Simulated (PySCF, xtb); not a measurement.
Si(F)3(Me) (CH₃F₃Si), SMILES C[Si](F)(F)F.

Harmonic wavenumbers (cm⁻¹) from GFN2-xTB in xtb 6.7.1 at its own minimum, in rising order: 65, 161, 161, 240, 240, 282, 705, 824, 824, 911, 934, 935, 1387, 1455, 1456, 3039, 3040, 3046.

### Question
What does ωB97X-D3(BJ)/def2-SVP (PySCF 2.14.0) give at its own minimum? (Estimate from the structure and the level; the computed values follow.)

### Answer
115, 208, 208, 317, 317, 373, 699, 790, 790, 907, 997, 997, 1307, 1435, 1435, 3083, 3191, 3191. Paired by order, the mean absolute difference is 58 cm⁻¹ and the zero-point energies are 28.2 and 29.1 kcal/mol.
